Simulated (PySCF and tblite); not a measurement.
Results of a calculation; reference values are marked as such.
Molecule: C₂H₁₀N₃PSi, numbered as in [CH2:1]=[N:2][NH:3][Si@@H:4]([PH2:5])[NH:6][CH3:7]. The mean out-of-plane torsion at P5 (0° is planar) is held and the rest relaxed at GFN2-xTB.

```bash
OMP_NUM_THREADS=1 python ens_run.py task.json out
```

```json
{"job": {"smiles": "C=NN[SiH](P)NC", "charge": 0, "mult": 1, "motion": "pyramidal angle", "atoms": [4], "drives": [{"terms": [["t", [12, 3, 11, 4], 0.3333333333333333], ["t", [3, 11, 12, 4], 0.3333333333333333], ["t", [11, 12, 3, 4], 0.3333333333333333]], "values": [-1.3, -1, -0.7, -0.35, 0, 0.35, 0.7, 1, 1.3], "scaled": true}], "study": "scan", "seed": 386, "jobs": [{"kind": "nmr", "xc": "CAM-B3LYP", "basis": "pcSseg-1", "solvent": "acetone", "every": 1}], "xc": "CAM-B3LYP", "basis": "pcSseg-1", "kind": "scan"}, "charge": 0, "multiplicity": 1}
```

```
coordinate    xTB      DFT (kcal/mol)
    59.70    5.599    2.509
    51.70    1.379    0.000
    39.70    6.451    3.515
    21.30   18.760   14.877
    -0.30   25.203   20.932
   -21.60   17.328   14.615
   -39.70    4.739    4.281
   -51.50    0.000    1.027
   -59.50    4.507    4.174
```

Task: How long did the task, with 9 DFT runs on 17 atoms, take on 1 thread of Arm Neoverse V2, on a host shared with other jobs (rough)?

Result: About 5.1 min; peak memory 1.1 GiB. Times from shared hosts are rough.
